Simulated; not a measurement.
Reactions of `CC1=[C]([AlH2])C1`.

Isolated molecules relaxed with PBE0-D4/def2-TZVP; ΔE leaves out vibrations. CBS: MP2 limit from def2 TZ/QZ plus the TZ coupled-cluster correction, frozen cores. This one scheme is used for every species. DFT in def2-TZVPP. One conformer a species, not always the lowest. Close contacts that the SMILES don't draw, and that count in the energies: Al···F 2.00 Å in `FC[S][AlH2]`.

```json
{"reaction": "`CC1=[C]([AlH2])C1` + `[CH3][AlH][SiH3]` → `[CH3][Al]([AlH2])[SiH3]` + `CC1=CC1`", "r2SCAN-D4 (eV)": "0.45", "ωB97M-V (eV)": "0.53", "ωB97X-V (eV)": "0.43", "B2PLYP (eV)": "0.48", "CCSD(T)/CBS(def2) (eV)": "0.43"}
{"reaction": "`CC1=[C]([AlH2])C1` + `C[SiH2]N` → `C[SiH2][NH][AlH2]` + `CC1=CC1`", "r2SCAN-D4 (eV)": "-0.65", "ωB97M-V (eV)": "-0.68", "ωB97X-V (eV)": "-0.67", "B2PLYP (eV)": "-0.67", "CCSD(T)/CBS(def2) (eV)": "-0.68"}
{"reaction": "`CC1=[C]([AlH2])C1` + `FCS` → `FC[S][AlH2]` + `CC1=CC1`", "r2SCAN-D4 (eV)": "-0.79", "ωB97M-V (eV)": "-0.82", "ωB97X-V (eV)": "-0.80", "B2PLYP (eV)": "-0.74", "CCSD(T)/CBS(def2) (eV)": "-0.82"}
{"reaction": "`CC1=[C]([AlH2])C1` + `OC=S` → `[AlH2][O]C=S` + `CC1=CC1`", "r2SCAN-D4 (eV)": "-0.92", "ωB97M-V (eV)": "-0.96", "ωB97X-V (eV)": "-0.97", "B2PLYP (eV)": "-1.00", "CCSD(T)/CBS(def2) (eV)": "-0.98"}
{"reaction": "`CC1=[C]([AlH2])C1` + `N=CS` → `[AlH2]/[N]=C\\S` + `CC1=CC1`", "r2SCAN-D4 (eV)": "-0.52", "ωB97M-V (eV)": "-0.48", "ωB97X-V (eV)": "-0.47", "B2PLYP (eV)": "-0.53", "CCSD(T)/CBS(def2) (eV)": "-0.48"}
{"reaction": "`CC1=[C]([AlH2])C1` + H₂O → `CC1=C(O)C1` + `[AlH3]`", "r2SCAN-D4 (eV)": "1.17", "ωB97M-V (eV)": "1.18", "ωB97X-V (eV)": "1.11", "B2PLYP (eV)": "1.19", "CCSD(T)/CBS(def2) (eV)": "1.31"}
{"reaction": "`CC1=[C]([AlH2])C1` + `OC[SiH](F)F` → `F[SiH](F)C[O][AlH2]` + `CC1=CC1`", "r2SCAN-D4 (eV)": "-0.97", "ωB97M-V (eV)": "-1.01", "ωB97X-V (eV)": "-1.01", "B2PLYP (eV)": "-1.04", "CCSD(T)/CBS(def2) (eV)": "-1.00"}
```

Largest T1 diagnostic: 0.018, for `[AlH2][O]C=S`.

Wall times of runs on species here (3 to 12 atoms): PBE0-D4/def2-TZVPP single point (17 runs), 0.2 to 3.8 s each; r2SCAN-D4/def2-TZVPP single point (17 runs), 0.45 to 6 s each; wB97X-V/def2-TZVPP single point (17 runs), 0.5 to 10 s each; wB97M-V/def2-TZVPP single point (17 runs), 0.55 to 15 s each; PBE0-D4/def2-TZVP vibrational analysis (10 runs), 0.8 s to 1.8 min each; CCSD(T)/def2-TZVPP single point (17 runs), 0.3 s to 5.3 min each. They ran on 2 to 4 threads of various AMD EPYC, Arm Neoverse and Intel Xeon processors (where recorded). Some hosts were shared, so the times are rough. The program was a development build.
